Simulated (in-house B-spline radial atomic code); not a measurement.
Orbital energies and mean radii along the 54-electron series, configuration [Kr] 4d10 4f8. The effective charge is n√(-2ε), a non-relativistic measure. Computed with a B-spline radial code for spherical atoms: non-relativistic Hartree-Fock, average of the configuration, point nuclei.

For ions that NIST doesn't list, the configuration is carried over from the isoelectronic series.

This level leaves out relativity, spin-orbit splitting included, which matters for heavy ions.

```tsv
ion	Z	energy of 3p (Eh)	mean radius of 3p (bohr)	energy of 3s (Eh)	mean radius of 3s (bohr)	energy of 4d (Eh)	mean radius of 4d (bohr)	energy of 3d (Eh)	mean radius of 3d (bohr)	effective charge of 3p
Ds56+	110	-345.22	0.13137	-358.64	0.13908	-142.41	0.26206	-320.62	0.11306	78.829
Rg57+	111	-354.01	0.13002	-367.59	0.13768	-146.75	0.25879	-329.13	0.11186	79.826
Cn58+	112	-362.92	0.12869	-376.66	0.13631	-151.15	0.2556	-337.75	0.11068	80.824
Fl60+	114	-381.06	0.12612	-395.11	0.13363	-160.14	0.24944	-355.32	0.10841	82.819
Mc61+	115	-390.3	0.12487	-404.51	0.13234	-164.73	0.24648	-364.28	0.1073	83.817
Lv62+	116	-399.65	0.12364	-414.02	0.13106	-169.39	0.24359	-373.34	0.10622	84.816
Ts63+	117	-409.11	0.12244	-423.64	0.12982	-174.1	0.24076	-382.52	0.10516	85.814
Og64+	118	-418.69	0.12127	-433.37	0.12859	-178.88	0.238	-391.81	0.10412	86.812
```

How does the screening of 3p change?

Z less the effective charge goes from 31.17 at Z = 110 to 31.19 at Z = 118.

Cost: 8 timed runs behind this needed 0.05 to 0.09 s of wall time each (median 0.07 s), on one thread (processor not recorded).
